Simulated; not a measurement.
Energy profile

The step: CH₅BClN ([CH3][B]([NH2])[Cl]) → CH₂BCl ([CH2][B][Cl]) + NH₃ (still joined by a long B–N bond); bonds formed: N2–H4; bonds broken: C3–H4; bonds weakened to dative contacts: B1–N2 (atoms numbered as in the saddle structure below).

| atom | x (Å) | y (Å) | z (Å) |
| --- | --- | --- | --- |
| B1 | -0.2423 | 0.5035 | -0.3156 |
| N2 | 0.6371 | 0.3792 | 0.9525 |
| C3 | -0.6653 | -0.8355 | -0.6949 |
| H4 | 0.6271 | -0.6302 | 0.1270 |
| Cl5 | -0.1678 | 1.9990 | -1.2521 |
| H6 | 1.4757 | 0.9407 | 0.9718 |
| H7 | 0.1881 | 0.3503 | 1.8579 |
| H8 | -1.0055 | -1.0922 | -1.6917 |
| H9 | -0.8471 | -1.6147 | 0.0450 |

Electronic energies by CCSD(T) at an estimated basis limit (MP2 extrapolated from triple and quadruple zeta, plus CCSD(T) − MP2 in triple zeta), on PBE0-D4/def2-TZVP structures; CH5BClN, closed shell; no counterpoise correction. Program: an electronic-structure code. Basis: def2-TZVPP and def2-QZVPP. Cores are frozen in the correlated methods. Extrapolation: Hartree–Fock as exp(−7.88 √X), correlation as X^−2.97.

(1) Give the profile in kcal/mol, counted from the start structure. (Judge from chemistry; the value comes from the calculation.)

No T1 diagnostic of these runs exceeds 0.013.

Answers

(1) The calculation gives:
```
                                                                                                   point  kcal/mol
                                                                                         start structure      0.00
                                                                                                  saddle     80.84
                                                                                           end structure     49.51
separated: CH2BCl (linked as [CH2][B][Cl]; B1, C3, Cl5, H8, H9; singlet) + NH3 (N2, H4, H6, H7; singlet)     84.51
```

For scale, one of the runs: CCSD(T)/def2-TZVPP, 205 basis functions, launched by `dft run in.yaml --threads 4 --pin off --events-out ev --progress --plain --max-ram 9574MiB`. The run took 40 s on 4 CPU threads of an Arm Neoverse V1 (shared host), with 2.7 GiB of host memory at its peak.
